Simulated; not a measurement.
The numbers below are computed, except where a source is named.
Fr I, 87 electrons, occupied as [Rn] 7s1.

Level of theory: Dirac Kohn-Sham, LB94 model potential, spin-unpolarised, spherical densities, finite nucleus; Fermi nuclear charge, rms radius 5.6951 fm (a radial shooting solver on a logarithmic mesh with Libxc functionals).

Energy parts (hartree):
| part | energy |
|---|---|
| kinetic | 29029.9172 |
| electron-nucleus | -62162.3543 |
| Hartree | 9247.8633 |
(The LB94 potential has no energy functional, so no total or exchange-correlation energy is given.)

Orbitals (lengths in bohr, moments of r in powers of bohr):
\begin{tabular}{lrrrrr}
orbital & occ. & eigenvalue (hartree) & <r^2> & <1/r> & small-component weight \\ \hline
1s1/2 & 2 & -3727.067 & 0.0003050 & 111.4 & 1.12e-01 \\
2s1/2 & 2 & -682.0425 & 0.004531 & 27.86 & 2.61e-02 \\
2p1/2 & 2 & -657.4214 & 0.003150 & 27.86 & 2.63e-02 \\
2p3/2 & 4 & -549.7368 & 0.004321 & 21.40 & 2.27e-02 \\
3s1/2 & 2 & -168.6197 & 0.02930 & 10.18 & 8.88e-03 \\
3p1/2 & 2 & -157.2200 & 0.02643 & 10.11 & 8.85e-03 \\
3p3/2 & 4 & -132.8125 & 0.03262 & 8.411 & 7.80e-03 \\
3d3/2 & 4 & -114.0634 & 0.02466 & 8.317 & 7.70e-03 \\
3d5/2 & 6 & -108.9692 & 0.02633 & 7.956 & 7.43e-03 \\
4s1/2 & 2 & -40.92816 & 0.1386 & 4.335 & 3.12e-03 \\
4p1/2 & 2 & -35.86256 & 0.1392 & 4.235 & 3.04e-03 \\
4p3/2 & 4 & -29.73022 & 0.1684 & 3.645 & 2.62e-03 \\
4d3/2 & 4 & -21.45455 & 0.1708 & 3.465 & 2.43e-03 \\
4d5/2 & 6 & -20.31026 & 0.1804 & 3.338 & 2.33e-03 \\
4f5/2 & 6 & -9.50049 & 0.1826 & 3.052 & 1.99e-03 \\
4f7/2 & 8 & -9.21719 & 0.1878 & 3.004 & 1.95e-03 \\
5s1/2 & 2 & -8.36722 & 0.6259 & 1.889 & 9.50e-04 \\
5p1/2 & 2 & -6.49442 & 0.6941 & 1.775 & 8.61e-04 \\
5p3/2 & 4 & -5.14882 & 0.8504 & 1.551 & 7.16e-04 \\
5d3/2 & 4 & -2.43581 & 1.166 & 1.309 & 5.31e-04 \\
5d5/2 & 6 & -2.24938 & 1.242 & 1.261 & 5.00e-04 \\
6s1/2 & 2 & -1.21551 & 3.395 & 0.7591 & 2.04e-04 \\
6p1/2 & 2 & -0.73508 & 4.606 & 0.6477 & 1.50e-04 \\
6p3/2 & 4 & -0.55367 & 6.055 & 0.5545 & 1.12e-04 \\
7s1/2 & 1 & -0.18206 & 25.91 & 0.2641 & 2.72e-05 \\
\end{tabular}

The highest occupied level is 7s1/2 at -4.954 eV. Summed over all electrons, <r^2> = 90.42 bohr^2, which gives a Langevin (diamagnetic) susceptibility term of -71.6 x 10^-6 cm^3/mol. The density falls to 0.001 e/bohr^3 at r = 4.90 bohr.

The calculation behind this took 5.9 s of wall time on one thread (processor not recorded).
